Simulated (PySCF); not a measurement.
These compounds are isomers of formula C$_{4}$H$_{12}$BN.

A. `CB(C)N(C)C`
B. SMILES C(=C)(C)[B@@H-](C)[NH3+]
C. `InChI=1S/C4H12BN/c5-6-4-2-1-3-4/h4H,1-3,6H2,5H3`

Spectrum 1. 1H NMR (300 MHz, computed): δ 4.96 (quint, J = 2.1 Hz, 1H), 4.04 (dq, J = 2.4, 1.6 Hz, 1H), 2.66 (br s, 3H), 2.56 (br, 1H), 1.88 (t, J = 1.8 Hz, 3H), -0.14 (s, 3H). 13C{1H} NMR (computed): δ 176.6 (C), 107.4 (CH2), 27.9 (CH3), 6.6 (CH3).

Spectrum 2. 1H NMR (300 MHz, computed): δ 3.05 (m, 1H), 2.52 (br s, 2H), 2.28 (m, 2H), 1.87 (br, 3H), 1.65 (m, 1H), 1.65 (m, 1H), 1.56 (m, 2H). 13C{1H} NMR (computed): δ 52.6 (CH), 31.4 (CH2), 15.8 (CH2).

Spectrum 3. 1H NMR (300 MHz, computed): δ 2.66 (s, 6H), 0.42 (s, 6H). 13C{1H} NMR (computed): δ 40.0 (CH3), 6.4 (CH3).

Calculated, not measured (PySCF): J couplings at B3LYP/pcJ-1 (spin–dipole term left out of most H,H and C,H couplings), GIAO PBE0/pcSseg-1 shieldings, geometry: PBE0-D3(BJ)/def2-SVP. No solvent, rapidly exchanging positions averaged, one computed conformer, non-relativistic.

Referencing at the same level of theory: TMS for 1H and 13C. Multiplet labels drop J under 1 Hz and among equivalent protons, and merge close values. Unscaled 3J(H,H) run several per cent high. Vicinal couplings that depend on rotamer populations or ring flexing (ring, CH–CH, X–H and H–F types) are those of the one conformer. Couplings to H on boron are left out. Carbons bonded to boron are broad in practice. Shifts are as computed. Against solution values, carbons near 30 ppm lie about +2 ppm off and those near 130 ppm about +5 ppm. Of 1211 compounds with measured shifts, 218 miss one by over three times the rms of a fit or turn the order of signals round; such compounds aren't used in these exercises. Across acyclic CH2–CH2 and CH–CH2 bonds, 3J(H,H) assumes equally populated rotamers. OH and NH positions are gas-phase values without hydrogen bonding to other molecules.

Which spectrum belongs to which compound?

Answers

1–B, 2–C, 3–A.

- Spectrum 1 (B): 4 13C signals; δC 107.4 is a terminal =CH2 carbon; δC 27.9 is an allylic methyl carbon.
- Spectrum 2 (C): 3 13C signals; δC 52.6 is an sp3 CH bonded to N; δC 31.4 is an sp3 CH2 in a ring.
- Spectrum 3 (A): 2 13C signals; δC 40.0 is a methyl carbon bonded to N; δH 2.66 is the hydrogen on a methyl carbon bonded to N.

Wall time of the runs with 18 atoms in the input: PBE0/pcSseg-1 NMR shielding (3 runs), 14 to 19 s each; B3LYP/pcJ-1 indirect spin-spin coupling (3 runs), 48 to 75 s each. They ran on one thread (processor not recorded). This isn't a like-for-like benchmark.
